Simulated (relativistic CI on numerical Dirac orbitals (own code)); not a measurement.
Method of calculation: Dirac-Coulomb-Breit CI, KLI orbitals optimised for each configuration, a model potential for QED, unscaled Slater integrals (own radial code, finite nucleus).

The strongest absorption lines from the ground level of an ion, among the configurations computed and to levels below about 154000 eV (vacuum wavelength in nm, gf): 0.00803 (0.0071), 0.00812 (0.013), 0.00830 (0.026), 0.00834 (0.01), 0.00869 (0.068), 0.00881 (0.032), 0.01002 (0.31), 0.01060 (0.22).

Problem. Which ion is it?
A. Hs106+
B. Fm96+
C. Lv114+
D. Fm98+

Solution. D. Fm98+ has 2 electrons and the ground level 1s² ¹S0; the strongest line goes to 1s2p ¹P°1. The pattern of lines fixes the number of electrons, and along that sequence the line energies rise steadily with the charge (about as its square where n changes within one kind of shell, about linearly where n is kept but much faster in heavy ions where fine structure, which grows about as Z⁴, sets the gap, and irregularly where shells cross), which fixes Z. Configurations outside the model, such as inner-shell arrays, can give stronger lines. At this charge energies of transitions that change n are usually good to better than 1 %, and those within a shell (Δn = 0) to a few per cent.

LS names give the leading component of a level, which can be under half, so a name can repeat, a term be missing and a line seem to break the LS rules.

Time and hardware: a run of the calculation behind this needed 1.9 s on one thread (processor not recorded).
